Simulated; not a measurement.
Species: a nucleus of charge 95.7 with 94 electrons. Configuration: [Rn] 5f8.

Method: Dirac Kohn-Sham, LDA (Slater exchange, Perdew-Wang correlation), spin-unpolarised, spherical densities, finite nucleus; open shells are shared between the two j in proportion to 2j + 1; Fermi nuclear charge, rms radius 5.8153 fm; computed with a radial shooting solver on a logarithmic mesh with Libxc functionals.

Energy parts (eV):
part                       energy
total                  -845432.38
kinetic                1056679.00
electron-nucleus      -2201440.99
Hartree                 312927.95
exchange-correlation    -13598.34

Orbitals (lengths in bohr, moments of r in powers of bohr; r(90%) holds 90 % of the orbital's charge):
| orbital | occ. | eigenvalue (eV) | <r> | r(90%) | small-component weight |
|---|---|---|---|---|---|
| 1s1/2 | 2 | -127285.9 | 0.01288 | 0.0240 | 1.39e-01 |
| 2s1/2 | 2 | -24144.67 | 0.05320 | 0.0844 | 3.31e-02 |
| 2p1/2 | 2 | -23350.83 | 0.04279 | 0.0728 | 3.34e-02 |
| 2p3/2 | 4 | -18691.26 | 0.05353 | 0.0871 | 2.77e-02 |
| 3s1/2 | 2 | -6177.924 | 0.1387 | 0.205 | 1.14e-02 |
| 3p1/2 | 2 | -5808.164 | 0.1299 | 0.197 | 1.14e-02 |
| 3p3/2 | 4 | -4723.595 | 0.1492 | 0.224 | 9.76e-03 |
| 3d3/2 | 4 | -4132.169 | 0.1283 | 0.200 | 9.66e-03 |
| 3d5/2 | 6 | -3916.921 | 0.1339 | 0.207 | 9.26e-03 |
| 4s1/2 | 2 | -1615.226 | 0.3005 | 0.431 | 4.22e-03 |
| 4p1/2 | 2 | -1445.162 | 0.2978 | 0.432 | 4.13e-03 |
| 4p3/2 | 4 | -1156.528 | 0.3355 | 0.484 | 3.48e-03 |
| 4d3/2 | 4 | -884.4506 | 0.3305 | 0.489 | 3.27e-03 |
| 4d5/2 | 6 | -832.0597 | 0.3415 | 0.505 | 3.12e-03 |
| 4f5/2 | 6 | -473.4421 | 0.3269 | 0.505 | 2.78e-03 |
| 4f7/2 | 8 | -459.3281 | 0.3323 | 0.512 | 2.72e-03 |
| 5s1/2 | 2 | -371.5820 | 0.6178 | 0.872 | 1.42e-03 |
| 5p1/2 | 2 | -303.1371 | 0.6391 | 0.909 | 1.32e-03 |
| 5p3/2 | 4 | -231.1214 | 0.7196 | 1.02 | 1.09e-03 |
| 5d3/2 | 4 | -130.4127 | 0.7968 | 1.16 | 8.80e-04 |
| 5d5/2 | 6 | -119.7066 | 0.8252 | 1.20 | 8.28e-04 |
| 5f5/2 | 3.42857 | -13.7184 | 1.293 | 2.12 | 3.84e-04 |
| 5f7/2 | 4.57143 | -12.4731 | 1.345 | 2.23 | 3.62e-04 |
| 6s1/2 | 2 | -62.1024 | 1.372 | 1.96 | 3.37e-04 |
| 6p1/2 | 2 | -42.2620 | 1.537 | 2.22 | 2.66e-04 |
| 6p3/2 | 4 | -31.1912 | 1.802 | 2.62 | 1.92e-04 |

The highest occupied level is 5f7/2 at -12.473 eV. The electron density at the nucleus is 8.412e+06 e/bohr^3. Summed over all electrons, <r^2> = 57.91 bohr^2, which gives a Langevin (diamagnetic) susceptibility term of -45.9 x 10^-6 cm^3/mol. The density falls to 0.001 e/bohr^3 at r = 3.77 bohr.

Time and hardware: the run behind this took 0.24 s on one thread (processor not recorded).
